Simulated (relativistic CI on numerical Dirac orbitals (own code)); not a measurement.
**Radial parameters of Cm11+**

These numbers are calculated, not measured: Dirac-Coulomb-Breit CI, KLI orbitals optimised for each configuration, model QED (radiative potential, 1s self-energy scaled to tabulated hydrogen-like ionisation energies), unscaled Slater integrals (own radial code, finite nucleus).

Slater integrals F^k, G^k are unscaled and averaged over j, outside the closed core [Xe] 4f14 5d10; ζ comes from projecting the Hamiltonian with its Breit term on Σ l·s of the shell.

- 5f³6s²6p²: F^2(5f,5f) = 103580, F^4(5f,5f) = 69295, F^6(5f,5f) = 51513, ζ(5f) = 3848, F^2(6p,6p) = 77619, F^2(5f,6p) = 72297, G^2(5f,6p) = 40570, G^4(5f,6p) = 32040, ζ(6p) = 100900 cm⁻¹; <r>(5f) = 0.9892, <r^2>(5f) = 1.123, <r>(6p) = 1.39, <r^2>(6p) = 2.145 (bohr units).
- 5f6s²6p⁴: ζ(5f) = 4272.9, F^2(6p,6p) = 78550, F^2(5f,6p) = 72979, G^2(5f,6p) = 39922, G^4(5f,6p) = 31738, ζ(6p) = 104770 cm⁻¹; <r>(5f) = 0.9691, <r^2>(5f) = 1.077, <r>(6p) = 1.372, <r^2>(6p) = 2.091 (bohr units).
- 5f⁵6s²: F^2(5f,5f) = 101520, F^4(5f,5f) = 67797, F^6(5f,5f) = 50341, ζ(5f) = 3429.6 cm⁻¹; <r>(5f) = 1.009, <r^2>(5f) = 1.169 (bohr units).

Averages of the first 10 configurations, taken without configuration mixing, which lowers the lowest level and can move excited configurations by several eV; other configurations of the list can lie among them:

```tsv
Configuration	Parity	States	Average energy above the lowest level (eV)
5f³6s²6p²	odd	5460	31.4
5f6s²6p⁴	odd	210	25.1
5f⁵6s²	odd	2002	43.7
5f⁴6s²6p	odd	6006	36.8
5f²6s6p⁴	even	2730	67.2
5f6s²6p³6d	even	2800	70.6
5f6s²6p³7s	even	560	90.1
5f⁴6s²7s	even	2002	97.8
5f²6s²6p²7s	even	2730	91.0
5f6s²6p²7s²	odd	210	157.3
```

The run behind this needed 1.5 s on one thread (processor not recorded).
